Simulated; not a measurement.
Starting geometry of a relaxation: [PH3]+, start shape: pyramidal, angles summing to 284°.

```xyz
4

P      0.0000     0.0000     0.5318
H      1.1348     0.0000    -0.1773
H     -0.5674     0.9827    -0.1773
H     -0.5674    -0.9827    -0.1773
```
Charge +1, spin multiplicity 2.

### Question
Describe the outcome of relaxing it with frozen-core CCSD(T)/def2-TZVP, unrestricted.

### Answer
After 5 energy evaluations the energy has fallen by 20.8 kcal/mol and the intended bonds are there, in a shape that is pyramidal, angles summing to 340°. The end point (C3v): minimum.

Final distances P1–H2 1.400 Å, P1–H3 1.400 Å, P1–H4 1.400 Å; angles at P1 113, 113, 113°.

At the end point <S²> of the reference = 0.76. Bonds are judged by distance (1.2 times the sum of covalent radii, 1.32 for bridging hydrogen, 1.5 where pieces are held stiffly; atoms across a flat four-ring of two O, N, S or halogen bridges, and doubly bridged s-block atoms, are not joined).
